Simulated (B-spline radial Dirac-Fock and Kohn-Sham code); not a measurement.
## Photoemission from Mc at Al Kα (taken as 1486.9 eV), detector at θ = 60°, φ = 180°

System: the Mc atom, configuration [Rn] 5f14 6d10 7s2 7p3 (predicted ground configuration). The computed values come from an atomic code on a B-spline grid: Dirac-Hartree-Slater photoionisation with a Latter tail; cross sections with all multipoles, angular parameters from the dipole term and its interference with E2. Thresholds are orbital energies of the model. For linearly polarised light dσ/dΩ = σ/(4π) [1 + β P₂(cos θ) + (δ + γ cos²θ) sin θ cos φ], with θ from the polarisation vector and φ the angle between the beam and the projection of the electron momentum on the plane normal to the polarisation. The dipole factor is 1 + βP₂ and the non-dipole term is the rest of the bracket. Open shells are filled statistically over j.

```
subshell  threshold (eV)  σ (kb)      β      γ       δ  dipole factor  non-dipole term  dσ/dΩ (kb/sr)
   4f5/2          1181.7     887   0.37  -0.07  -0.015          0.954           +0.027           69.2
   4f7/2          1139.6    1140   0.40  -0.07  -0.019          0.950           +0.031           89.0
      5s           908.3    13.9  -0.16   0.31   0.034          1.020           -0.096           1.02
   5p1/2           795.6    7.95   0.07   0.22   0.053          0.992           -0.093          0.569
   5p3/2           532.3    54.8   0.43   0.32   0.058          0.946           -0.120           3.60
   5d3/2           364.8    61.3   0.31   0.24   0.059          0.961           -0.102           4.19
   5d5/2           328.0    99.5   0.99   0.30   0.022          0.877           -0.085           6.27
   5f5/2           127.5     120   0.91  -0.03   0.008          0.887           +0.001           8.47
   5f7/2           119.1     154   0.97  -0.05   0.012          0.879           +0.001           10.8
      6s           183.9    4.16   0.16   0.56   0.021          0.980           -0.139          0.279
   6p1/2           140.8    2.19   0.07   0.78  -0.021          0.991           -0.152          0.146
   6p3/2           80.82    12.9   0.67   0.38   0.021          0.917           -0.101          0.838
   6d3/2           29.34    9.95   0.51   0.25   0.020          0.936           -0.071          0.685
   6d5/2           23.94    14.9   1.15   0.25   0.003          0.856           -0.056          0.949
      7s           21.17   0.694   0.22   0.60   0.018          0.972           -0.145         0.0457
   7p1/2           10.99   0.136   0.12   0.86  -0.031          0.985           -0.160        0.00896
   7p3/2            5.09   0.476   0.70   0.38   0.017          0.913           -0.098         0.0309
```
